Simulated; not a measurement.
Q: Spin polarisation of the 4d5 shell in Ru3+. Start: [Kr] 4d(up 2.5, down 2.5); electrons of 4d are moved from spin down to spin up, other shells keep equal spins. Calculated with a radial shooting solver on a logarithmic mesh with Libxc functionals: scalar-relativistic Kohn-Sham, PBEsol, spin-polarised, spherical densities, point nucleus. Estimate the energy gained and the exchange splitting at a moment of 5 Bohr magnetons.

A: At moment 5 the spin-polarisation energy is -5.082 eV and the 4d exchange splitting 4.146 eV, that is 0.829 eV per Bohr magneton; E = -I m^2/4 would give I = 0.813 eV.

Timing: of two timed runs behind this, the shorter took 0.19 s of wall time and the longer 0.2 s, on one thread (processor not recorded).
